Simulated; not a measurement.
**A rate constant, worked out**

An elementary step of Si$_{2}$H$_{4}$Cl$_{2}$, singlet (Si₂H₄Cl₂ ([SiH3][SiH]([Cl])[Cl]) → SiCl₂ + SiH₄; Si–Si, Si–H broken or loosened, Si–H formed or tightened). The start structure is the reactant molecule, and the electronic barrier above it is 2.266 eV by CCSD(T) at an estimated basis limit (MP2 extrapolated from triple and quadruple zeta, plus CCSD(T) − MP2 in triple zeta). Computed with an electronic-structure code (basis: def2-TZVPP and def2-QZVPP); correlated methods freeze the cores. Extrapolation: Hartree–Fock as exp(−7.88 √X), correlation as X^−2.97. Harmonic wavenumbers at PBE0-D4/def2-TZVP, in cm⁻¹:

Start: 98, 107, 143, 190, 391, 500, 515, 543, 582, 762, 782, 873, 931, 932, 2222, 2237, 2239, 2246.

Saddle: 437i, 99, 159, 163, 301, 414, 508, 560, 588, 715, 868, 889, 988, 1163, 1500, 2182, 2195, 2267.

Work out the transition-state-theory rate constant at 300 K from these numbers alone (harmonic vibrations; rotation, path degeneracy and anharmonicity left out), and the Wigner tunnelling factor. Use 1 cm⁻¹ = 1.2398 × 10⁻⁴ eV and k_B = 8.617 × 10⁻⁵ eV/K.

Zero-point energies, half the sums: start 16293/2 cm⁻¹ = 1.0100 eV; saddle, real modes only, 15559/2 cm⁻¹ = 0.9645 eV.
Barrier with zero-point energy: 2.266 + 0.9645 − 1.0100 = 2.2205 eV.
k_BT = 0.02585 eV, so the barrier is 85.89 k_BT.
Vibrational partition functions from the zero-point level, ln q = −Σ ln(1 − exp(−hν/k_BT)): start 3.687, saddle 2.930.
k = (k_BT/h) exp(ln q‡ − ln q) exp(−E0/k_BT), with log₁₀(k_BT/h in s⁻¹) = 12.80: log₁₀ k = 12.80 + (-0.757 − 85.89)/2.3026 = -24.83, so k ≈ 1 × 10^(-25) s⁻¹.
Wigner factor: 1 + (hν‡/k_BT)²/24 = 1 + (2.10)²/24 = 1.18. A change of 1 kcal/mol (0.043 eV) in the barrier would change k by a factor of 5.4 at this temperature.

The T1 diagnostic stays at or below 0.013.

Losses and insertions of silylenes and their heavier kin drive the gas-phase chemistry of silicon and germanium vapour deposition.

Labels in which every atom is bracketed show which atoms are joined, not bond orders.

For scale, one of the runs: CCSD(T)/def2-TZVPP, 224 basis functions, launched by `dft run in.yaml --threads 4 --pin off --events-out ev --progress --plain --max-ram 9574MiB`. Hardware: 4 CPU threads of an Arm Neoverse V1, shared host. Wall time 72 s; peak host memory 3.1 GiB.
